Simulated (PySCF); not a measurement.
Trends in electronic spectra. Computed, not measured: TDDFT PBE0/def2-SVPD, vertical, gas phase, core orbitals frozen in the response (PySCF 2.14.0, density-fitted response routines). Geometries: PBE0-D3(BJ)/def2-SVP; one conformer of each isolated species. Triplets are in the Tamm–Dancoff approximation. Atoms past krypton carry core potentials; spin–orbit coupling is left out.

Problem. Rank by computed lowest singlet excitation energy, lowest first.
A. `C[N]1C=[N](C)->[In]1([CH3])[CH3]`
B. `CCCSC(F)(F)F`
C. `F/C=C/[CH2][AlH2]`
D. `[SiH2](B(O)O)C`

Solution. A (4.95 eV), C (5.31 eV), B (5.73 eV), D (6.74 eV).

```tsv
SMILES	S1 (eV)	gap (eV)	LUMO (eV)	T1 (eV)	first f ≥ 0.01 (nm)	S1 mainly
C[N]1C=[N](C)->[In]1([CH3])[CH3]	4.95	5.88	-0.01	3.95	222	H→L (97%)
F/C=C/[CH2][AlH2]	5.31	6.09	-0.83	3.71	233	H→L (89%)
CCCSC(F)(F)F	5.73	7.43	-0.06	–	175	H→L (92%)
C[SiH2]B(O)O	6.74	7.68	-0.37	5.47	184	H→L (91%)
```

H and L stand for HOMO and LUMO; a dash means that no computed state gives the value.

Run times: 4 timed runs behind this (TDDFT PBE0/def2-SVPD; inputs of 11 to 21 atoms) took 26 s to 3.7 min of wall time each, on one thread of AMD EPYC (where recorded). Some hosts were shared, so the times are rough.
